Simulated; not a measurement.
An input meant for BeMe(SeMe) (C2H6BeSe) (charge 0, singlet; scaled by 0.92).

```yaml
crystal:
  periodic: [false, false, false]
  atoms:
    - {symbol: Be, position_ang: [0.242241, -0.778745, 0.320843]}
    - {symbol: C, position_ang: [0.294868, -0.767731, 1.861393]}
    - {symbol: H, position_ang: [-0.623768, -0.679957, 2.288039]}
    - {symbol: H, position_ang: [0.862472, -0.008294, 2.228981]}
    - {symbol: H, position_ang: [0.699168, -1.626018, 2.229296]}
    - {symbol: Se, position_ang: [0.188075, -0.798220, -1.555030]}
    - {symbol: C, position_ang: [-0.343816, 0.930210, -1.792063]}
    - {symbol: H, position_ang: [-1.273857, 1.071914, -1.426567]}
    - {symbol: H, position_ang: [-0.352186, 1.083912, -2.789873]}
    - {symbol: H, position_ang: [0.306793, 1.572921, -1.365019]}
basis:
  gaussian: {orbitals: cc-pVDZ}
hamiltonian: {xc: {name: wB97M-V}, dispersion: d4}
scf: {omitted_lower_state_checks: [starts]}
output: {forces: true}
```

```sh
$ dft run in.yaml --threads 4 --pin off --events-out ev --progress --plain --max-ram 3916MiB
```

Output, abridged:

```
Error: invalid value for `hamiltonian.dispersion`: no damping is tabulated for this functional; type it, or the functional that lends it
```

In this input the program holds no damping parameters for this pairing of functional and dispersion term, so they'd have to be typed. The input was rejected before any iteration.

Cost: the run behind this (10 atoms in its input) lasted 0.05 s of wall time on 4 threads of AMD EPYC 7R43. The host was shared, so the time is rough. The program was a development build.
